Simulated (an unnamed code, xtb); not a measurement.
Two structures of BGeH4InO

We compare I, a singlet given by its coordinates, with II, a singlet given by its coordinates. Both are isolated molecules in the gas phase, relaxed with PBE0-D3(BJ)/def2-SVP.

I (Å):

```yaml
atoms:
  - { symbol: B, position_ang: [0.4818, 0.0923, 1.1106] }
  - { symbol: Ge, position_ang: [1.1345, -2.1952, -0.7442] }
  - { symbol: In, position_ang: [1.2988, 0.4006, -2.2759] }
  - { symbol: O, position_ang: [0.8201, -0.3394, -0.1134] }
  - { symbol: H, position_ang: [0.3361, 1.2879, 1.2855] }
  - { symbol: H, position_ang: [0.3269, -0.7027, 2.0179] }
  - { symbol: H, position_ang: [2.4394, -1.5753, -1.5467] }
  - { symbol: H, position_ang: [0.2797, -1.7560, -2.0890] }
```

Close contacts (Å): B1–O4 1.34, Ge2–In3 3.02, Ge2–O4 1.99, In3–O4 2.34, B1–H5 1.22, B1–H6 1.22, Ge2–H7 1.65, Ge2–H8 1.65, In3–H7 2.40, In3–H8 2.39.

II (Å):

```csv
atom,x (Å),y (Å),z (Å)
B,-0.2305,1.4995,-0.4727
Ge,-2.0088,1.3501,0.9940
In,-1.4167,-0.8253,-1.3151
O,-1.6241,1.4241,-0.8854
H,0.3968,2.5134,-0.7039
H,-0.2576,1.5092,0.9210
H,-1.8113,-0.3133,0.9461
H,0.4226,0.4405,-0.6684
```

Close contacts (Å): B1–Ge2 2.31, B1–In3 2.74, B1–O4 1.46, Ge2–In3 3.23, Ge2–O4 1.92, In3–O4 2.30, B1–H5 1.21, B1–H6 1.39, B1–H8 1.26, Ge2–H6 1.76, Ge2–H7 1.68, In3–H7 2.35, In3–H8 2.32.

Energies in hartree; the thermal terms are from PBE0-D3(BJ)/def2-SVP harmonic frequencies (ideal gas, rigid rotor, one conformer each, 1000 K, 1 atm) and include the zero-point energy:

```
                               I            II
E, CCSD(T)/def2-SVP  −2366.797734  −2366.787100
    E, MP2/def2-SVP  −2366.742877  −2366.734152
  E, MP2/def2-TZVPP  −2367.431113  −2367.429486
  zero-point energy      0.039319      0.041032
      H(1000 K) − E      0.082598      0.082402
      G(1000 K) − E     −0.112800     −0.101791
```

Problem. Correct the CCSD(T) difference for the basis set by the MP2 change, then work out ΔE, ΔE₀, ΔH and ΔG for I → II in kcal/mol (1 Eh = 627.51 kcal/mol) and the equilibrium ratio [II]/[I].

Solution. 1. Differences II − I: CCSD(T) +0.010634, MP2 in the small set +0.008725, MP2 in the large set +0.001627 Eh.
2. ΔE = +0.010634 + (+0.001627 − (+0.008725)) = +0.003536 Eh = +2.22 kcal/mol.
3. ΔE₀ = ΔE + ΔZPE = +0.003536 + (+0.001713) Eh = +3.29 kcal/mol.
4. ΔH = ΔE + (−0.000196) Eh = +2.10 kcal/mol.
5. ΔG = ΔE + (+0.011009) Eh = +9.13 kcal/mol, so ΔS = (ΔH − ΔG)/T = −29.4 J/(mol K).
6. kT = 3.1668 mEh, so K = [II]/[I] = exp(−ΔG/kT) = exp(−4.59) ≈ 0.01.

Structure I is favoured at this temperature. An error of 1 kcal/mol in ΔG would change K by a factor of 1.7. The basis-set step is large, which makes the value less sure. Mirror images and further conformers aren't counted.

Other levels gave ΔE = +2.2 (PBE0-D3(BJ)/def2-SVP); +18.0 (HF/def2-SVP); +5.5 (MP2/def2-SVP); +6.7 (CCSD(T)/def2-SVP) kcal/mol. The correlated steps freeze 15 core orbitals; the filled d shell of Ge and In is correlated, in a basis made for valence electrons. Atoms past krypton carry core potentials in the def2 sets, without spin–orbit terms. Programs: unnamed code.

Run times: 12 timed runs behind this (inputs of 8 atoms) took 0.32 s to 1.9 min of wall time each (median 14 s), on 2 threads of Arm Neoverse V2. The hosts were shared, so the times are rough. The unnamed code was a development build.
